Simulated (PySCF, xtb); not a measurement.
Al(Cl)2(Me)(OMe2) (C₃H₉AlCl₂O), SMILES COC.[CH3][Al]([Cl])[Cl] (of its parts, which are bonded in the computed structure), neutral, multiplicity 1.

Harmonic wavenumbers (cm⁻¹) from GFN2-xTB (xtb) at its own minimum, in rising order: 34, 83, 91, 95, 114, 129, 153, 164, 186, 213, 233, 276, 403, 437, 528, 596, 626, 633, 935, 1061, 1118, 1124, 1149, 1212, 1351, 1392, 1402, 1449, 1456, 1464, 1474, 1477, 1489, 2949, 2953, 2954, 2957, 2962, 2965, 2973, 3028, 3038.

Question: What does PySCF 2.14.0 with PBE-D3(BJ)/def2-SVP give at its own minimum? (An estimate is asked for; the answer gives what the named calculation found.)

Answer: 37, 71, 106, 118, 133, 157, 174, 186, 205, 236, 258, 306, 402, 467, 526, 645, 662, 677, 904, 1068, 1118, 1136, 1155, 1172, 1233, 1376, 1382, 1388, 1406, 1411, 1414, 1424, 1440, 2959, 2963, 2964, 3055, 3058, 3061, 3063, 3107, 3108. Paired by order, the mean absolute difference is 37 cm⁻¹ and the zero-point energies are 73.4 and 73.9 kcal/mol.
